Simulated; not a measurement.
A nudged elastic band was laid between two geometries of GaH₅S (7 atoms, charge 0, multiplicity 1).

All numbers below come from RKS B3LYP-D4/def2-SVP.

* movable images: 7
* climbing image: yes
* spring: 5.0 eV/Å²
* optimiser: quadratic models (default)
* start path: through a guess of the saddle point
* force threshold: 0.05 eV/Å
* iteration limit: 60
* end points: relaxed

Initial state:

```xyz
7
Properties=species:S:1:pos:R:3
Ga -0.019 0.117 -0.023
H -0.511 0.565 1.409
H 1.509 0.257 -0.384
H -1.081 -0.036 -1.180
S 0.100 -2.515 0.510
H -1.153 -2.629 1.009
H 0.655 -2.424 1.742
```

Final state:

```xyz
7
Properties=species:S:1:pos:R:3
Ga 0.105 -0.696 -0.418
H 0.059 0.373 2.264
H 1.502 -0.009 -0.554
H -1.296 -0.018 -0.581
S 0.184 -2.881 -0.017
H -1.158 -3.053 0.036
H 0.104 -0.382 2.354
```

(1) What changes between the two ends?

(2) What energy profile does the band end with?

(3) What is the geometry of the highest image?

(4) What are the harmonic wavenumbers there?

Results:

(1) Bonds broken: Ga1–H2, S5–H7. Bonds formed: H2–H7. GaH5S becomes GaH3S + H2.

(2) It converged. The highest image is number 5 of 0 to 8, 17.4 kcal/mol above the first end and 25.6 kcal/mol above the last; the last end lies 8.2 kcal/mol below the first. A vibrational analysis at the climbing image gives one clearly imaginary mode, 1119i cm⁻¹: a first-order saddle point. The orbitals stay closed-shell, which can raise the energy where a bond breaks towards radicals; this wasn't checked here.

| image | path coordinate (Å) | energy (kcal/mol) | Ga1–H2 (Å) | S5–H7 (Å) | H2–H7 (Å) |
| --- | --- | --- | --- | --- | --- |
| 0 | 0.00 | 0.0 | 1.58 | 1.35 | 3.23 |
| 1 | 0.46 | 0.1 | 1.58 | 1.35 | 3.08 |
| 2 | 0.92 | 0.6 | 1.58 | 1.35 | 2.76 |
| 3 | 1.38 | 3.0 | 1.59 | 1.35 | 2.17 |
| 4 | 1.84 | 8.3 | 1.61 | 1.39 | 1.63 |
| 5 | 2.30 | 17.4 | 1.74 | 1.67 | 1.10 |
| 6 | 2.94 | -0.5 | 2.15 | 2.31 | 0.79 |
| 7 | 3.59 | -7.2 | 2.57 | 2.89 | 0.76 |
| 8 | 4.23 | -8.2 | 2.89 | 3.45 | 0.76 |

(3) 
```xyz
7
Properties=species:S:1:pos:R:3
Ga 0.112 -0.211 -0.099
H -0.071 -0.111 1.631
H 1.567 0.217 -0.446
H -1.273 0.041 -0.763
S 0.237 -2.601 0.651
H -1.100 -2.802 0.584
H 0.028 -1.199 1.525
```

(4) 1119i, 271, 323, 432, 605, 661, 705, 711, 985, 1215, 1385, 1605, 1995, 2019, 2671 cm⁻¹.

Time of the run: 3 min on 1 thread of AMD EPYC 7B13 (Zen 3), on a shared host, peak memory 0.19 GiB.
